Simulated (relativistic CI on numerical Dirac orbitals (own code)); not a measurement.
## Electric-dipole lines of No90+

Method of calculation: Dirac-Coulomb-Breit CI, separate exchange-only KLI orbitals for each configuration, a model potential for QED, unscaled Slater integrals (own radial code, finite nucleus).

Configuration list (outside the closed core [Ne]): 3s2, 3s 3p, 3p2, 3s 3d, 3d2, 3p 3d, 3p 4s, 3s 4s, 3d 4s, 3s 4p, 3s 4d, 3s 4f, 3s 5s, 3s 5p, 4s2, 3s 5d. Levels of other configurations are missing.

```csv
λ vac (Å),Lower,Upper,A (s⁻¹),E lower (10³ cm⁻¹),E upper (10³ cm⁻¹)
1.3859,3s 3p 3P°_2 [5],3s 5d 3D_3 [66],2.58e+14,16645.1,88798.3
1.5555,3s 3p 3P°_1 [3],3s 4d 3D_2 [45],3.07e+14,2157.0,66446.7
1.6792,3s2 1S_0 [1],3s 4p 3P°_1 [39],2.14e+14,0.0,59551.9
1.9590,3s 3p 3P°_2 [5],3s 4d 3D_3 [46],4.85e+14,16645.1,67692.0
1.9757,3s 3p 1P°_1 [6],3s 4d 1D_2 [47],4.33e+14,17099.2,67713.9
2.0311,3p2 1D_2 [7],3s 4f 3F°_3 [49],3.62e+14,18994.3,68228.2
2.0422,3s 3d 3D_1 [9],3s 4f 3F°_2 [48],8.72e+14,19229.0,68194.7
2.0525,3s 3d 3D_2 [10],3s 4f 3F°_3 [49],6.17e+14,19507.5,68228.2
2.1463,3s 3d 3D_3 [13],3s 4f 3F°_4 [50],9.93e+14,22144.9,68737.6
2.1525,3s 3d 1D_2 [14],3s 4f 1F°_3 [51],9.45e+14,22350.2,68808.6
2.3870,3s 3p 3P°_2 [5],3s 4s 3S_1 [36],2.44e+14,16645.1,58538.9
2.3876,3p 3d 3F°_4 [24],3d 4s 3D_3 [56],1.85e+14,38967.9,80850.9
2.4028,3p 3d 3F°_3 [20],3d 4s 3D_2 [55],1.96e+14,36299.8,77917.2
4.2918,3s 4p 3P°_2 [42],3s 5d 3D_3 [66],9.22e+13,65498.2,88798.3
5.7635,3s 3p 3P°_1 [3],3s 3d 3D_2 [10],8.03e+13,2157.0,19507.5
5.7676,3p 3d 3F°_2 [11],3d2 3F_2 [23],3.66e+13,21298.4,38636.6
5.7874,3s 3p 3P°_0 [2],3s 3d 3D_1 [9],3.11e+13,1950.1,19229.0
5.8033,3s 3p 3P°_2 [5],3p2 3P_2 [17],4.83e+13,16645.1,33876.7
5.8115,3p2 3P_1 [8],3p 3d 3P°_1 [21],3.82e+13,19103.5,36310.9
5.8165,3p2 1D_2 [7],3p 3d 3D°_2 [19],4.04e+13,18994.3,36186.8
5.8245,3p2 3P_0 [4],3p 3d 3D°_1 [12],4.79e+13,4602.8,21771.8
5.8245,3s 3d 3D_3 [13],3p 3d 3D°_3 [27],2.68e+13,22144.9,39313.7
5.8255,3p 3d 3P°_2 [15],3d2 3P_2 [30],2.80e+13,24479.4,41645.3
5.8297,3s 3p 3P°_0 [2],3p2 3P_1 [8],2.54e+13,1950.1,19103.5
5.8314,3p 3d 3F°_3 [16],3d2 1G_4 [31],3.34e+13,24528.1,41676.6
5.8398,3s 3d 1D_2 [14],3p 3d 1P°_1 [28],4.95e+13,22350.2,39474.1
5.8482,3s2 1S_0 [1],3s 3p 1P°_1 [6],6.48e+13,0.0,17099.2
5.8541,3s 3d 3D_1 [9],3p 3d 3P°_1 [21],3.18e+13,19229.0,36310.9
5.8587,3s 4s 3S_1 [36],3p 4s 3P°_2 [52],4.94e+13,58538.9,75607.6
5.8745,3s 3p 1P°_1 [6],3p2 1S_0 [18],9.46e+13,17099.2,34122.0
5.8903,3p 3d 3F°_3 [16],3d2 3F_3 [29],1.98e+13,24528.1,41505.2
5.8950,3s 3d 1D_2 [14],3p 3d 3D°_3 [27],1.96e+13,22350.2,39313.7
5.8970,3s 3d 3D_1 [9],3p 3d 3D°_2 [19],2.82e+13,19229.0,36186.8
5.9009,3s 3p 3P°_1 [3],3p2 3P_1 [8],1.94e+13,2157.0,19103.5
5.9295,3p 3d 3D°_1 [12],3d2 3F_2 [23],3.42e+13,21771.8,38636.6
5.9442,3s 3d 3D_3 [13],3p 3d 3F°_4 [24],4.56e+13,22144.9,38967.9
5.9551,3s 3d 3D_2 [10],3p 3d 3F°_3 [20],7.86e+13,19507.5,36299.8
5.9604,3s 3p 1P°_1 [6],3p2 3P_2 [17],4.70e+13,17099.2,33876.7
5.9681,3s 3d 1D_2 [14],3p 3d 1D°_2 [26],3.68e+13,22350.2,39106.0
14.369,3s 4s 3S_1 [36],3s 4p 3P°_2 [42],1.13e+13,58538.9,65498.2
14.504,3s 4p 3P°_1 [39],3s 4d 3D_2 [45],9.95e+12,59551.9,66446.7
18.182,3s 3p 3P°_2 [5],3s 3d 3D_3 [13],1.48e+12,16645.1,22144.9
18.393,3p2 3P_2 [17],3p 3d 3D°_3 [27],2.41e+12,33876.7,39313.7
28.895,3s 5s 3S_1 [58],3s 5p 3P°_2 [62],3.60e+12,84237.3,87698.0
29.154,3s 5p 3P°_1 [61],3s 5d 3D_2 [65],3.36e+12,84728.5,88158.6
```

Terms are leading LS components. Brackets give the number of a level in order of energy, since labels repeat. The list gives strong lines, with weight on those to low levels, without lines whose two gauges differ by over a factor of 2.5. Levels whose partners in the same complex of configurations lie outside the list can be far off, and so can their lines. Rates are taken at the computed energies, electric ones in the length gauge.

At this charge energies of transitions that change n are usually good to better than 1 %, and those within a shell (Δn = 0) to a few per cent.

**Question.** From the table, what is the radiative lifetime of 3p 3d 3D°_3?

**Answer.** The listed rates from this level add up to about 4.88e+13 s⁻¹, 100 % of its decay; with all channels τ = 2.05e-14 s.

LS names give the leading component of a level, which can be under half, so a name can repeat, a term be missing and a line seem to break the LS rules.

Run time: the calculation behind this needed 0.68 s on one thread (processor not recorded).
